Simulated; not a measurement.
System: SnBr, net charge 1, singlet state. SMILES: [Sn+][Br]

Atoms: Sn1, Br2. Bonds: Sn1-Br2.

Optimised bond lengths (Å) and angles (degrees) at several levels: SVWN5/def2-TZVP with the program; wB97X-V/def2-TZVP with the program; MP2/def2-TZVP with the program.

| coordinate | SVWN5/def2-TZVP | wB97X-V/def2-TZVP | MP2/def2-TZVP |
|---|---|---|---|
| Sn1-Br2 | 2.389 | 2.387 | ___ |

Question: Complete the blanks.

Answer: 
- Sn1-Br2, MP2/def2-TZVP: 2.411
